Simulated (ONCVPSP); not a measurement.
**europium: ONCV pseudisation with LDA (Perdew-Wang 92), scalar-relativistic reference atom.**

The input file (ONCVPSP 4.0.1):

```
# ATOM AND REFERENCE CONFIGURATION
# atsym  z   nc   nv     iexc    psfile
  Eu 63.00   10    4  -001012      upf
#
#   n    l    f
    1    0    2.00
    2    0    2.00
    2    1    6.00
    3    0    2.00
    3    1    6.00
    3    2   10.00
    4    0    2.00
    4    1    6.00
    4    2   10.00
    4    3    6.00
    5    0    2.00
    5    1    6.00
    5    2    1.00
    6    0    2.00
#
# PSEUDOPOTENTIAL AND OPTIMIZATION
# lmax
    2
#
#   l,   rc,      ep,       ncon, nbas, qcut
    0    1.80    0.00    3    8    7.90
    1    2.15    0.00    4    8    5.30
    2    2.30    0.00    5    8    3.80
#
# LOCAL POTENTIAL
# lloc, lpopt,  rc(5),   dvloc0
    4    5    1.25    6.00
#
# VANDERBILT-KLEINMAN-BYLANDER PROJECTORs
# l, nproj, debl
    0    2    1.90
    1    2    3.70
    2    2    0.70
#
# MODEL CORE CHARGE
# icmod, fcfact, rcfact
    1    0.40    0.00
#
# LOG DERIVATIVE ANALYSIS
# epsh1, epsh2, depsh
   -3.00    5.00    0.02
#
# OUTPUT GRID
# rlmax, drl
    6.00    0.01
#
# TEST CONFIGURATIONS
# ncnf
    4
# nvcnf
#   n    l    f
    4
    5    0    2.00
    5    1    6.00
    5    2    1.00
    6    0    1.00
#
    4
    5    0    2.00
    5    1    6.00
    5    2    1.00
    6    0    0.00
#
    4
    5    0    2.00
    5    1    6.00
    5    2    0.00
    6    0    0.00
#
    5
    5    0    2.00
    5    1    6.00
    5    2    0.00
    6    0    2.00
    6    1    1.00
#
```

Command:

```bash
oncvpsp.x < Eu.dat > Eu.out
```

Output (shortened: citation, most of the input echo, consistency checks and plot data are left out):

```
ONCVPSP  (Optimized Norm-Conservinng Vanderbilt PSeudopotential)
scalar-relativistic version 4.0.1

#   n    l    f        energy (Ha)
    1    0    2.00    -1.7761447E+03
    2    0    2.00    -2.9191591E+02
    2    1    6.00    -2.6022282E+02
    3    0    2.00    -6.4441979E+01
    3    1    6.00    -5.4579370E+01
    3    2   10.00    -4.1362829E+01
    4    0    2.00    -1.2981831E+01
    4    1    6.00    -9.7301934E+00
    4    2   10.00    -5.1981317E+00
    4    3    6.00    -3.1503966E-01
    5    0    2.00    -1.7770084E+00
    5    1    6.00    -9.8236426E-01
    5    2    1.00    -1.0260611E-01
    6    0    2.00    -1.5443554E-01

Reference configufation results
  iterations    30
  all-electron total energy (Ha)   -1.08365545D+04

Begin loop to  construct optimized pseudo wave functions
and semi-local pseudopoentials for all angular momenta

Calculating optimized projector #   1

 for l=   0

    Fraction of norm inside rc  0.845950
    Optimizing pswf for qcut=   7.91 a_B^-1,  ecut=  31.28 Ha
    Residual kinetic energy error=  5.36D-08 Ha
 ERROR pspot:  first pseudo wave function has node,          program will stop
 ERROR pspot: try changing psp parameters for this l
```

The run stopped because the optimised pseudo-wave of the first projector has a node, so the radial equation cannot be inverted for a potential.

The run took about 0.18 s on one core of a shared server CPU.
